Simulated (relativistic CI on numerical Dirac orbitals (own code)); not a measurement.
## Energy levels of Fr¹⁹⁺

Method of calculation: Dirac-Coulomb-Breit CI, separate exchange-only KLI orbitals for each configuration, QED by a radiative potential, unscaled Slater integrals (own radial code, finite nucleus).

CI space (outside the closed core [Kr] 4d10): 4f14 5s2 5p6, 4f14 5s2 5p5 5d, 4f14 5s 5p6 5d, 4f14 5s2 5p5 5f, 4f14 5s 5p6 5f, 4f14 5s2 5p5 5g, 4f14 5s2 5p5 6s, 4f14 5s 5p6 5g, 4f14 5s2 5p5 6p, 4f13 5s2 5p6 5d, 4f14 5s2 5p5 6d, 4f14 5s 5p6 6s, 4f14 5s 5p6 6p, 4f14 5s2 5p5 7s, 4f14 5s2 5p5 6f, 4f13 5s2 5p6 6s, 4f14 5s2 5p5 7p, 4f14 5p6 5d2, 4f14 5p5 5d3, 4f14 5p5 5d2 5f, 4f14 5p5 5d2 5g, 4f14 5p5 5d2 6s, 4f14 5p6 5f2, 4f14 5p5 5d 5f2, 4f14 5p5 5f3, 4f14 5p5 5f2 5g, 4f14 5p5 5f2 6s. Double excitations out of closed p, d and f shells are left out; levels of such configurations are missing from the list, as are those of other unlisted configurations, and high levels can miss mixing partners. These lack a partner that the ground configuration has and come out too high: 4f14 5s2 5p5 6p, 4f13 5s2 5p6 5d, 4f14 5s2 5p5 6d, 4f14 5s2 5p5 7s, 4f14 5s2 5p5 6f.

```
No.    Configuration  Term  J  E (cm⁻¹)    %  Landé g        jj configuration (%)
  1     4f14 5s2 5p6    1S  0         0  100                         closed (100)
  2  4f14 5s2 5p5 5d   3P°  0    648594  100                  5p3/2^3 5d3/2 (100)
  3  4f14 5s2 5p5 5d   3P°  1    666453   77    1.272          5p3/2^3 5d3/2 (90)
  4  4f14 5s2 5p5 5d   3F°  3    681378   59    1.077          5p3/2^3 5d3/2 (99)
  5  4f14 5s2 5p5 5d   3D°  2    687076   54    1.104          5p3/2^3 5d3/2 (98)
  6  4f14 5s2 5p5 5d   3F°  4    723097  100    1.249         5p3/2^3 5d5/2 (100)
  7  4f14 5s2 5p5 5d   1D°  2    734617   49    1.184          5p3/2^3 5d5/2 (97)
  8  4f14 5s2 5p5 5d   3D°  3    758311   68    1.225          5p3/2^3 5d5/2 (99)
  9  4f14 5s2 5p5 5d   3D°  1    828235   47    0.841          5p3/2^3 5d5/2 (82)
 10  4f14 5s2 5p5 5d   3F°  2   1017864   71    0.774   5p1/2 5p3/2^4 5d3/2 (100)
 11  4f14 5s2 5p5 5d   3P°  2   1079885   42    1.265    5p1/2 5p3/2^4 5d5/2 (99)
 12  4f14 5s2 5p5 5d   3F°  3   1089240   40    1.111   5p1/2 5p3/2^4 5d5/2 (100)
 13  4f14 5s2 5p5 5d   1P°  1   1111711   62    0.883    5p1/2 5p3/2^4 5d3/2 (91)
 14  4f14 5s2 5p5 6s   3P°  2   1468309  100    1.499            5p3/2^3 6s (100)
 15   4f14 5s 5p6 5d    3D  1   1475447   64    0.498               5s 5d3/2 (64)
 16  4f14 5s2 5p5 6s   1P°  1   1477273   65    1.173            5p3/2^3 6s (100)
 17   4f14 5s 5p6 5d    3D  2   1495907   63    1.140               5s 5d3/2 (55)
 18   4f14 5s 5p6 5d    3D  3   1539002   58    1.289               5s 5d5/2 (58)
 19  4f14 5s2 5p5 5f    3G  4   1580860   58    1.042          5p3/2^3 5f5/2 (99)
 20  4f14 5s2 5p5 5f    3G  5   1582151  100    1.199         5p3/2^3 5f7/2 (100)
 21  4f14 5s2 5p5 5f    1F  3   1594342   39    0.957          5p3/2^3 5f5/2 (93)
 22   4f14 5s 5p6 5d    1D  2   1594689   63    1.028               5s 5d3/2 (43)
 23  4f14 5s2 5p5 5f    3F  4   1608531   67    1.169          5p3/2^3 5f7/2 (99)
 24  4f14 5s2 5p5 5f    3D  1   1610265   64    0.498          5p3/2^3 5f5/2 (64)
 25  4f14 5s2 5p5 5f    3F  2   1617042   45    0.876          5p3/2^3 5f5/2 (60)
 26   4f14 5s 5p6 5d    3D  3   1630403   40    1.222          5p3/2^3 5f7/2 (57)
 27  4f14 5s2 5p5 5f    1D  2   1642468   31    1.063          5p3/2^3 5f7/2 (57)
 28  4f14 5s2 5p5 6p    3P  1   1663727   46    1.576          5p3/2^3 6p1/2 (99)
 29  4f14 5s2 5p5 6p    3D  2   1670000   51    1.159          5p3/2^3 6p1/2 (99)
 30  4f14 5s2 5p5 6p    1P  1   1794343   56    1.281          5p3/2^3 6p3/2 (98)
 31  4f14 5s2 5p5 6p    3D  3   1795510  100    1.333         5p3/2^3 6p3/2 (100)
 32  4f14 5s2 5p5 6p    3P  2   1808344   67    1.336         5p3/2^3 6p3/2 (100)
 33  4f14 5s2 5p5 6s   3P°  0   1816146   99                5p1/2 5p3/2^4 6s (99)
 34  4f14 5s2 5p5 6s   3P°  1   1821164   65    1.324      5p1/2 5p3/2^4 6s (100)
 35  4f14 5s2 5p5 6p    1S  0   1830957   59                   5p3/2^3 6p3/2 (99)
 36  4f13 5s2 5p6 5d   3P°  2   1872689   71    1.383          4f7/2^7 5d3/2 (97)
 37  4f13 5s2 5p6 5d   3H°  5   1882843   52    1.029          4f7/2^7 5d3/2 (99)
 38  4f13 5s2 5p6 5d   3D°  3   1892149   42    1.160          4f7/2^7 5d3/2 (99)
 39  4f13 5s2 5p6 5d   3G°  4   1897018   43    1.071          4f7/2^7 5d3/2 (99)
 40  4f14 5s2 5p5 5f    3G  3   1926645   71    0.829    5p1/2 5p3/2^4 5f5/2 (99)
 41  4f13 5s2 5p6 5d   3P°  1   1934647   67    1.170          4f7/2^7 5d5/2 (49)
 42  4f13 5s2 5p6 5d   3H°  6   1938308  100    1.164         4f7/2^7 5d5/2 (100)
 43  4f13 5s2 5p6 5d   3H°  4   1941454   85    0.852  4f5/2^5 4f7/2^8 5d3/2 (93)
 44  4f13 5s2 5p6 5d   1D°  2   1942071   35    1.080          4f7/2^7 5d5/2 (92)
 45  4f14 5s2 5p5 5f    3G  4   1943605   38    1.086   5p1/2 5p3/2^4 5f7/2 (100)
```

Energies count from the lowest computed level; ° marks odd parity. Filled j subshells are mostly left out of the jj labels.

The mean weight of the leading LS term, summed over parents, in these 45 levels is 64 %, and that of the leading jj configuration (from the same eigenvectors) 90 %, so jj coupling describes them better and the LS labels are nominal.

At this charge energies of transitions that change n are usually good to better than 1 %, and those within a shell (Δn = 0) to a few per cent.

LS names give the leading component of a level, which can be under half, so a name can repeat, a term be missing and a line seem to break the LS rules.

The run behind this needed 2.4 s on one thread of AMD EPYC 9R45 (Zen 5). The host was shared with other jobs.
